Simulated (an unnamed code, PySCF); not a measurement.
Breaking the In1–H2 bond in H2IIn (SMILES [InH2][I]) (multiplicity 1 held, fragments rigid). Energies count from the point at 1.714 Å.
Geometry at that point (charge 0, multiplicity 1):
```xyz
4

In    -0.7264    -1.1355     0.1996
H     -0.0696    -2.1741     1.3945
H     -2.1191    -1.2475    -0.7931
I      0.7129     1.1144    -0.1958
```

```
level                                     energy at R = 5.485 Å (eV)  cost
----------------------------------------  --------------------------  ----
R-HF/3-21G                                                     6.729     -
R-HF/def2-TZVPP                                                6.369     -
U-HF/def2-TZVPP                                                2.302     -
R-PBE/def2-TZVPP                                               4.019    ×1
R-r2SCAN/def2-TZVPP                                            4.416    ×2
R-B3LYP/def2-TZVPP                                             4.474  ×0.9
U-B3LYP/def2-TZVPP                                             2.990     -
R-wB97X-V/def2-TZVPP                                           5.972    ×3
U-wB97X-V/def2-TZVPP                                           3.182     -
R-MP2/def2-TZVPP                                               4.272     -
U-MP2/def2-TZVPP                                               2.942     -
U-SCS-MP2/def2-TZVPP                                           3.067     -
R-CCSD/def2-TZVPP                                              3.466     -
U-CCSD/def2-TZVPP                                              3.065     -
U-CCSD(T)/def2-TZVPP                                           3.064     -
CASSCF(2,2)/def2-TZVPP                                         2.795     -
SC-NEVPT2 on CASSCF(2,2)/def2-TZVPP                            2.964     -
FIC-NEVPT4(SD) on CASSCF(2,2)/def2-TZVPP                       3.081     -
FIC-MRCISD on CASSCF(2,2)/def2-TZVPP                           3.081     -
FIC-MRCISD+Q on CASSCF(2,2)/def2-TZVPP                         3.107     -
```

The rows run from 2.302 (U-HF/def2-TZVPP) to 6.729 eV (R-HF/3-21G). In def2-TZVPP the value moves U-HF 2.302, U-MP2 2.942, U-CCSD 3.065, U-CCSD(T) 3.064, a shift of 0.762 from U-HF to U-CCSD(T). R-CCSD ends too high (3.466 eV, against 3.065 for U-CCSD and 3.107 for FIC-MRCISD+Q): this is a failure of coupled cluster on a closed-shell reference at so long a bond, not the bond's true energy.

Restricted levels (R-, RO-) in cc, def2 and unpolarised 6-31G sets keep to the state of the molecule at rest. U- levels take the lowest unrestricted solution at each point, which mixes spins at long bonds. Active spaces are followed from a long bond inwards. Curves can end on different states.

Cores are frozen in the correlated methods. Filled d and f shells under p-block atoms count as core. Rows in 3-21G carry no dispersion term and start afresh at each structure; the Pople sets are all-electron and without relativity.

Doubts at one or more of the structures used: a restricted determinant that unrestricted orbitals would lower (R-HF/3-21G, R-HF/def2-TZVPP, R-PBE/def2-TZVPP, R-r2SCAN/def2-TZVPP, R-B3LYP/def2-TZVPP, R-wB97X-V/def2-TZVPP, R-MP2/def2-TZVPP, R-CCSD/def2-TZVPP); a spin-contaminated determinant (U-HF/def2-TZVPP, U-B3LYP/def2-TZVPP, U-wB97X-V/def2-TZVPP, U-MP2/def2-TZVPP, U-SCS-MP2/def2-TZVPP, U-CCSD/def2-TZVPP, U-CCSD(T)/def2-TZVPP); other coupled-cluster roots lie near (R-CCSD/def2-TZVPP); T1 above 0.05 (R-CCSD/def2-TZVPP).

Programs: unnamed code (Gaussian orbitals); PySCF for 3-21G rows. Values without a source in brackets are computed. In def2 rows elements past Kr take small-core potentials, without spin–orbit coupling.

Costs are rough ratios of core time to R-PBE/def2-TZVPP (about 3 s over the structures, on one shared machine); a dash marks a level with no comparable run of its own.

The unnamed code is a quantum-chemistry and plane-wave program.
